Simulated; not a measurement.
Reaction (cleavage of the B–Si bond): `OB[SiH3]` + `NCS` → `OBNCS` + SiH₄

Computed with an electronic-structure code on PBE0-D4/def2-TZVP structures; ΔE is electronic, products minus reactants. CCSD(T)/CBS is the MP2 limit (def2-TZVPP, def2-QZVPP) plus CCSD(T) − MP2 in def2-TZVPP, frozen cores. This one scheme is used for every species. DFT in def2-TZVPP. B3LYP here is the variant with VWN-RPA as its local correlation; programs differ in this. Each species was taken in one conformer, which may not be the lowest.

```tsv
level	ΔE (kcal/mol)	difference from CCSD(T)/CBS
PBE-D4	-34.3	0.9
r2SCAN-D4	-36.2	-1.0
PBE0-D4	-34.9	0.3
B3LYP-D4	-36.6	-1.4
ωB97X-V	-35.2	0.0
ωB97M-V	-36.5	-1.3
B2PLYP	-36.1	-0.9
PBE	-33.3	1.9
r2SCAN	-36.0	-0.8
PBE0	-34.1	1.1
B3LYP	-35.1	0.1
HF/def2-TZVPP	-35.6	-0.4
MP2/def2-TZVPP	-37.6	-2.4
SCS-MP2/def2-TZVPP	-36.7	-1.5
CCSD/def2-TZVPP	-35.4	-0.2
CCSD(T)/def2-TZVPP	-35.8	-0.6
HF/def2-QZVPP	-35.5	-0.3
MP2/def2-QZVPP	-37.2	-2.0
SCS-MP2/def2-QZVPP	-36.3	-1.1
HF/CBS(def2)	-35.5	-0.3
MP2/CBS(def2)	-37.1	-1.9
CCSD/CBS(def2)	-34.9	0.3
CCSD(T)/CBS	-35.2	0
```

Largest T1 diagnostic among the species: 0.014.

From PBE to PBE0 (25 % exact exchange), in def2-TZVPP and without D4, ΔE moves by −0.7 kcal/mol. The D4 term adds −1.5 kcal/mol with B3LYP and −0.8 kcal/mol with PBE0; it sums over pairs of atoms, weighted by their polarisabilities, and B3LYP, whose exchange is more repulsive, gets the larger term.

CCSD(T)/CBS has its own doubt, a few kJ/mol and more with outer-core shells, so smaller differences from it don't rank the levels.

Wall times of runs on species here (5 to 11 atoms): PBE-D4/def2-TZVPP single point (4 runs), 0.6 to 2 s each on 2 to 4 threads; wB97X-V/def2-TZVPP single point (4 runs), 1.9 to 6.5 s each on 2 to 4 threads; MP2/def2-QZVPP single point (3 runs), 11 to 16 s each on 2 to 4 threads; PBE0-D4/def2-TZVP vibrational analysis (3 runs), 9 to 57 s each on 2 threads. They ran on Arm Neoverse V1 or Arm Neoverse V2 (where recorded). Some hosts were shared with other jobs. The program was a development build.
